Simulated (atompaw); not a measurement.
**u(r) = r·R(r): atom against pseudo-atom (curium (Cm))**

Columns: radius, all-electron u(r) and pseudo u(r) of the 5f shell (level -6.92 eV) of curium in the configuration [Xe] 4f14 5d10 5f7 6s2 6p6 6d1 7s2 7p0; LDA (PW92), scalar-relativistic, PAW (atompaw) scheme, atompaw 4.2.0.5.

| r (bohr) | all-electron | pseudo |
| --- | --- | --- |
| 0.115 | -0.2657 | 0.0005 |
| 0.231 | -0.4933 | 0.0071 |
| 0.346 | -0.2076 | 0.0330 |
| 0.462 | 0.2367 | 0.0931 |
| 0.577 | 0.6010 | 0.1942 |
| 0.692 | 0.8307 | 0.3320 |
| 0.808 | 0.9429 | 0.4895 |
| 0.923 | 0.9710 | 0.6366 |
| 1.038 | 0.9477 | 0.7467 |
| 1.154 | 0.8950 | 0.8019 |
| 1.269 | 0.8285 | 0.7989 |
| 1.385 | 0.7564 | 0.7519 |
| 1.500 | 0.6853 | 0.6852 |
| 1.615 | 0.6175 | 0.6175 |
| 1.731 | 0.5539 | 0.5539 |
| 1.846 | 0.4963 | 0.4963 |
| 1.962 | 0.4438 | 0.4438 |
| 2.077 | 0.3970 | 0.3970 |
| 2.192 | 0.3552 | 0.3552 |
| 2.308 | 0.3176 | 0.3176 |
| 2.423 | 0.2845 | 0.2845 |
| 2.538 | 0.2550 | 0.2550 |
| 2.654 | 0.2286 | 0.2286 |
| 2.769 | 0.2053 | 0.2053 |
| 2.885 | 0.1843 | 0.1843 |
| 3.000 | 0.1659 | 0.1659 |

Q: How many radial nodes do the two functions have?

A: The all-electron 5f function has n − l − 1 = 1; the pseudo-wave has 0, since the states of the same l below it are removed with the core.

Q: At about which radius was the pseudo-wave matched?

A: 1.55 bohr, where the columns begin to agree (steps of 0.12 bohr).

Q: Is the pseudo-wave norm-conserving?

A: No, it belongs to a PAW set: the norm inside the radius is not constrained, and the difference is carried by the augmentation charge.

Time and hardware: the atompaw run behind this took 14 s of wall time on one thread (processor not recorded).
